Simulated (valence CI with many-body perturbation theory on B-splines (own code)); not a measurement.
## No89+: electric-dipole lines

Level of theory: relativistic CI+MBPT: three valence electrons over a frozen Dirac-Fock core [Ne], a basis of 11 s, 11 p, 9 d, 7 f, 5 g, 2 h, 1 i functions for each j, with the one-electron correlation potential Σ1 (screened to all orders), the two-electron term Σ2, the three-electron term Σ3, Breit, model QED; selected single and double excitations, second order for the rest (own B-spline code, finite nucleus).

No measured spectrum was set against this ion. As an estimate, large intervals hold to a few tenths of a per cent, small ones and those within an open d or f shell to about a per cent.

Lines 201 to 250 of 277 in falling wavelength, among levels below 41036 × 10³ cm⁻¹, chosen from the strongest by gf and those to the six lowest levels. Wavelengths and rates use the calculated energies. Electric multipoles are in the length gauge, E1 and E2 with the static RPA response of the core. Weak lines are less certain than strong ones. Lines between different terms over intervals too small for the method are left out, as are lines whose strength nearly cancels. The highest levels of a list are the least certain.

Levels are named by their leading jj configuration (3d3/2^4 stands for four electrons in 3d with j = 3/2), which in mixed levels can hold well under half, so a name can repeat and another be missing. Letters in brackets count levels of one name in rising energy.

```tsv
λ vac (nm)	Upper	Lower	A (s⁻¹)	log gf	Branch %
0.5717	(3s 3d3/2 3d5/2) J=1/2	(3s 3p1/2 3d5/2) J=3/2	7.97e+13	-0.11	96.6
0.5717	(3s 3p3/2 3d3/2) J=5/2 [b]	(3s 3p1/2 3p3/2) J=3/2 [a]	8.60e+12	-0.60	11.3
0.5716	(3s 3d3/2^2) J=1/2	(3s 3p1/2 3d3/2) J=1/2	5.91e+13	-0.24	47.3
0.5699	(3s 3p3/2 3d3/2) J=5/2 [c]	(3s 3p1/2 3p3/2) J=3/2 [b]	8.35e+12	-0.61	6.3
0.5685	(3s 3p3/2 3d3/2) J=3/2 [b]	(3s 3p1/2 3p3/2) J=5/2	4.05e+09	-4.11	0.0
0.5675	(3s 3d3/2^2) J=5/2	(3p1/2^2 3p3/2) J=3/2	2.99e+12	-1.06	2.3
0.5669	(3s 3d3/2^2) J=5/2	(3s 3p1/2 3d3/2) J=5/2	3.31e+13	-0.02	25.8
0.5667	(3s 3d3/2 3d5/2) J=5/2 [b]	(3s 3p1/2 3d5/2) J=5/2 [a]	6.65e+12	-0.72	8.7
0.5663	(3s 3p3/2 3d3/2) J=1/2 [b]	(3s 3p1/2 3p3/2) J=3/2 [b]	4.14e+11	-2.40	0.3
0.5644	(3s 3p3/2 3d3/2) J=5/2 [c]	(3s 3p1/2 3p3/2) J=5/2	1.50e+13	-0.37	11.3
0.5643	(3p1/2 3p3/2 3d3/2) J=3/2 [b]	(3s 3p1/2 3d3/2) J=3/2 [a]	8.34e+12	-0.80	7.7
0.5611	(3s 3p3/2 3d3/2) J=3/2 [b]	(3s 3p1/2 3p3/2) J=3/2 [a]	2.39e+12	-1.35	2.2
0.5589	(3s 3d3/2^2) J=5/2	(3s 3p1/2 3d3/2) J=3/2 [a]	1.76e+12	-1.31	1.4
0.5571	(3s 3p3/2 3d3/2) J=5/2 [c]	(3s 3p1/2 3p3/2) J=3/2 [a]	8.27e+11	-1.64	0.6
0.5536	(3s 3p3/2 3d3/2) J=1/2 [b]	(3s 3p1/2 3p3/2) J=3/2 [a]	5.51e+10	-3.30	0.0
0.5042	(3s 3p3/2 3d5/2) J=5/2 [a]	(3s 3p1/2 3p3/2) J=3/2 [b]	1.89e+11	-2.36	1.9
0.5003	(3s 3p3/2 3d5/2) J=3/2 [a]	(3s 3p1/2 3p3/2) J=3/2 [b]	3.82e+11	-2.24	4.9
0.4998	(3s 3p3/2 3d5/2) J=5/2 [a]	(3s 3p1/2 3p3/2) J=5/2	5.18e+11	-1.93	5.1
0.4976	(3s 3p3/2 3d5/2) J=7/2 [a]	(3s 3p1/2 3p3/2) J=5/2	3.14e+11	-2.03	9.1
0.4960	(3s 3p3/2 3d5/2) J=3/2 [a]	(3s 3p1/2 3p3/2) J=5/2	5.79e+09	-4.07	0.1
0.4958	(3s 3p1/2 3d5/2) J=3/2	(3s 3p1/2^2) J=1/2	1.33e+12	-1.71	42.0
0.4941	(3s 3p3/2 3d5/2) J=5/2 [a]	(3s 3p1/2 3p3/2) J=3/2 [a]	4.61e+09	-3.99	0.0
0.4935	(3s 3p3/2 3d5/2) J=1/2	(3s 3p1/2 3p3/2) J=3/2 [b]	3.30e+11	-2.62	9.2
0.4913	(3s 3p3/2 3d5/2) J=7/2 [b]	(3s 3p1/2 3p3/2) J=5/2	3.72e+11	-1.97	0.6
0.4904	(3s 3p3/2 3d5/2) J=3/2 [a]	(3s 3p1/2 3p3/2) J=3/2 [a]	1.95e+11	-2.55	2.5
0.4901	(3s 3p3/2 3d5/2) J=3/2 [b]	(3s 3p1/2 3p3/2) J=3/2 [b]	2.27e+08	-5.49	0.0
0.4896	(3s 3p3/2 3d5/2) J=5/2 [b]	(3s 3p1/2 3p3/2) J=3/2 [b]	2.88e+11	-2.21	0.5
0.4859	(3s 3p3/2 3d5/2) J=3/2 [b]	(3s 3p1/2 3p3/2) J=5/2	2.66e+11	-2.42	0.4
0.4855	(3s 3p3/2 3d5/2) J=5/2 [b]	(3s 3p1/2 3p3/2) J=5/2	1.02e+11	-2.67	0.2
0.4839	(3s 3p3/2 3d5/2) J=1/2	(3s 3p1/2 3p3/2) J=3/2 [a]	4.15e+08	-5.54	0.0
0.4805	(3s 3p3/2 3d5/2) J=3/2 [b]	(3s 3p1/2 3p3/2) J=3/2 [a]	6.79e+09	-4.03	0.0
0.4800	(3s 3p3/2 3d5/2) J=5/2 [b]	(3s 3p1/2 3p3/2) J=3/2 [a]	6.82e+10	-2.85	0.1
0.4660	(3p1/2 3p3/2 3d3/2) J=5/2 [a]	(3s^2 3p3/2) J=3/2	7.57e+09	-3.83	0.0
0.4635	(3p1/2 3p3/2 3d3/2) J=3/2 [a]	(3s^2 3p3/2) J=3/2	2.55e+08	-5.48	0.0
0.4611	(3p1/2 3d3/2^2) J=5/2	(3s 3p1/2 3p3/2) J=3/2 [b]	2.81e+10	-3.27	0.2
0.4581	(3p1/2^2 3d3/2) J=3/2	(3s^2 3p1/2) J=1/2	1.19e+10	-3.82	3.6
0.4574	(3p1/2 3d3/2^2) J=5/2	(3s 3p1/2 3p3/2) J=5/2	6.44e+09	-3.92	0.1
0.4567	(3s 3d3/2^2) J=3/2	(3s^2 3p3/2) J=3/2	1.74e+09	-4.66	0.0
0.4558	(3p1/2 3p3/2 3d3/2) J=5/2 [b]	(3s^2 3p3/2) J=3/2	3.00e+10	-3.25	0.0
0.4547	(3p1/2 3p3/2 3d3/2) J=1/2 [b]	(3s^2 3p3/2) J=3/2	4.15e+09	-4.59	0.0
0.4526	(3p1/2 3d3/2^2) J=5/2	(3s 3p1/2 3p3/2) J=3/2 [a]	3.81e+09	-4.15	0.0
0.4506	(3p1/2 3p3/2 3d3/2) J=3/2 [b]	(3s^2 3p3/2) J=3/2	5.85e+09	-4.15	0.0
0.4495	(3p1/2 3d3/2^2) J=1/2	(3s 3p1/2 3p3/2) J=3/2 [b]	2.49e+09	-4.82	0.0
0.4492	(3p1/2 3d3/2^2) J=3/2	(3s 3p1/2 3p3/2) J=3/2 [b]	1.66e+10	-3.70	0.0
0.4472	(3s 3d3/2^2) J=5/2	(3s^2 3p3/2) J=3/2	1.54e+10	-3.56	0.0
0.4457	(3p1/2 3d3/2^2) J=3/2	(3s 3p1/2 3p3/2) J=5/2	5.82e+08	-5.16	0.0
0.4411	(3p1/2 3d3/2^2) J=3/2	(3s 3p1/2 3p3/2) J=3/2 [a]	1.30e+09	-4.82	0.0
0.4058	(3p1/2 3p3/2 3d5/2) J=5/2 [a]	(3s^2 3p3/2) J=3/2	3.88e+08	-5.24	0.0
0.4029	(3p1/2 3p3/2 3d5/2) J=5/2 [b]	(3s^2 3p3/2) J=3/2	9.74e+07	-5.85	0.0
0.4014	(3p1/2 3p3/2 3d5/2) J=1/2	(3s^2 3p3/2) J=3/2	2.33e+09	-4.95	0.0
```

Timing: the run behind this needed 82 s (wall time) on one thread of Arm Neoverse V2. The host was shared, so the time is rough.
